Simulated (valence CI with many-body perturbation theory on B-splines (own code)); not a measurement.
Mc XXXIV in brief

Computed by configuration interaction combined with many-body perturbation theory (CI+MBPT): four valence electrons over a frozen Dirac-Fock core [Xe] 4f14 5d10, radial functions for each j: 7 s, 7 p, 7 d, 7 f, 4 g, 2 h, with the one-electron correlation potential Σ1 (screened to all orders), the two-electron term Σ2, the three-electron term Σ3, Breit, model QED; selected single and double excitations, second order for the rest, scaled by the run's own slope (own B-spline code, finite nucleus).

No measured spectrum was set against this ion. As an estimate, large intervals hold to a few tenths of a per cent, small ones and those within an open d or f shell to about a per cent. The start configuration was taken from a lighter ion of the sequence.

Levels are named by their leading jj configuration (3d3/2^4 stands for four electrons in 3d with j = 3/2), which in mixed levels can hold well under half, so a name can repeat and another be missing.

Rates and lifetimes use the calculated energies. Strong lines usually hold to 10 to 20 %, long lifetimes can be off by a factor of two.

**Question.** What is the ground level?

**Answer.** (5f5/2^4) J=4, composition 40 % 5f4 5I + 38 % 5f4 3H + 9 % 5f4 1G, g = 0.773.

**Question.** Where does the other parity begin?

**Answer.** At (5f5/2^3 6s) J=4, 15.461 eV.

**Question.** How well does LS coupling describe the low levels?

**Answer.** Among the lowest 20 levels the leading LS term, summed over configurations, holds 41 % on average. For single configurations the figures are 41 % in LS and 95 % in jj coupling. Terms mix most in the J = 4 level at 17.624 eV, where the leading one holds 24 %.

**Question.** Name the longest-lived excited levels whose lifetime is computed, and their main decay.

**Answer.** (5f5/2^4) J=2 at 2.663 eV lives 110 s, mostly by E2 to (5f5/2^4) J=4; (5f5/2^3 5f7/2) J=8 at 12.020 eV lives 4.62 s, mostly by M1 to (5f5/2^3 5f7/2) J=7; (5f5/2^3 5f7/2) J=7 at 11.649 eV lives 806 ms, mostly by M1 to (5f5/2^3 5f7/2) J=6.

**Question.** What is the ionisation energy?

**Answer.** 981.28 eV.

Run time: the calculation behind this took 3 min (wall time) on one thread of Intel Xeon at 2.3 GHz. The host was shared with other jobs.
